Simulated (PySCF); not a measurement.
# A survey of ¹⁵N NMR shifts

Computed data (PySCF): σ from GIAO-PBE0/pcSseg-1, geometry: GFN2-xTB. Rapidly exchanging positions averaged, single conformer, non-relativistic Hamiltonian, isolated molecule.

Shieldings were converted by a linear fit to measured shifts: ¹⁵N: δ = -148.07 − 0.921σ (rms 6.3 ppm, 71 shifts vs CH3NO2, solution or neat liquid). A few per cent of atoms miss by over 2 rms, more outside the fitted compound classes.

(1) Give the ¹⁵N shifts of `C#C[P@@]1(=N)C[C@@H](C)[C@@H]1C=C`, `C#C[Si@@H](S)N[SiH3]`, `CC1=C(C#N)S(=O)(=O)C=C1`, `N#C/C=C\[SiH](F)F`.

(2) Order these by ¹⁵N shift, lowest first.
A. N#C[C@H]([SiH3])[SiH]([SiH3])[SiH3]
B. CNC(=O)CCCCl
C. Cc1cpccc1N(C)C
D. N#C[C@@]1(F)[SiH2][C@@H]1F
E. C[C@@H]1[C@H](C)P1n1cccc1
F. CCc1pcnc(C)c1C

Results:

(1) 
```
                         compound                 environment  δ (ppm)
C#C[P@@]1(=N)C[C@@H](C)[C@@H]1C=C     nitrogen bonded to P, H   -349.0
             C#C[Si@@H](S)N[SiH3]  nitrogen bonded to 2 Si, H   -373.7
          CC1=C(C#N)S(=O)(=O)C=C1            nitrile nitrogen    -69.9
                N#C/C=C\[SiH](F)F            nitrile nitrogen    -90.7
```

(2) C (-337.5 ppm, aniline-type nitrogen), B (-280.0 ppm, amide-type nitrogen), E (-229.0 ppm, pyrrole-type ring nitrogen), A (-124.2 ppm, nitrile nitrogen), D (-94.4 ppm, nitrile nitrogen), F (-50.8 ppm, pyridine-type ring nitrogen).

Cost: 10 timed runs behind this (PBE0/pcSseg-1 NMR shielding; inputs of 10 to 22 atoms) took 15 s to 2.2 min of wall time each (median 73 s), on one thread of various Arm Neoverse and Intel Xeon processors (where recorded). Some hosts were shared with other jobs.
